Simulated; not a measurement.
Bk+, configuration [Rn] 5f9 7s1.

All-electron calculation, scalar-relativistic Kohn-Sham, PBEsol, spin-unpolarised, spherical densities, finite nucleus; Fermi nuclear charge, rms radius 5.82 fm (estimated from 0.836 A^(1/3) + 0.57 fm). Program: a radial shooting solver on a logarithmic mesh with Libxc functionals.

Energy parts (eV):
total: -871862.16
kinetic: 1048368.08
electron-nucleus: -2227899.63
Hartree: 321607.17
exchange-correlation: -13937.77

Orbitals (lengths in bohr, moments of r in powers of bohr; <r^-3> diverges for s and p1/2; r(90%) holds 90 % of the orbital's charge):
orbital,occ.,eigenvalue (eV),<r^-3>,<r^2>,r(90%)
1s,2,-132023.3,-,0.0002248,0.0235
2s,2,-25206.01,-,0.003334,0.0828
2p,6,-20544.27,59670,0.003069,0.0819
3s,2,-6475.821,-,0.02137,0.201
3p,6,-5197.413,14780,0.02341,0.212
3d,10,-4174.273,1561,0.01958,0.200
4s,2,-1703.915,-,0.09748,0.420
4p,6,-1287.046,3997,0.1154,0.460
4d,10,-897.8242,388.9,0.1251,0.487
4f,14,-496.6394,88.88,0.1203,0.495
5s,2,-391.2115,-,0.4039,0.847
5p,6,-258.8095,1005,0.5183,0.965
5d,10,-127.8756,81.29,0.7077,1.15
6s,2,-60.9235,-,1.977,1.89
6p,6,-30.3698,149.6,3.190,2.44
5f,9,-10.1458,8.805,1.923,2.02
7s,1,-9.2251,-,14.64,5.24
6d,0,-6.5706,4.126,10.83,4.75
7p,0,-5.0438,12.85,28.40,7.32

The highest occupied level is 7s at -9.225 eV. Summed over all electrons, <r^2> = 70.26 bohr^2, which gives a Langevin (diamagnetic) susceptibility term of -55.6 x 10^-6 cm^3/mol. The density falls to 0.001 e/bohr^3 at r = 4.44 bohr.

Time and hardware: the run behind this needed 0.27 s (wall time) on one thread (processor not recorded).
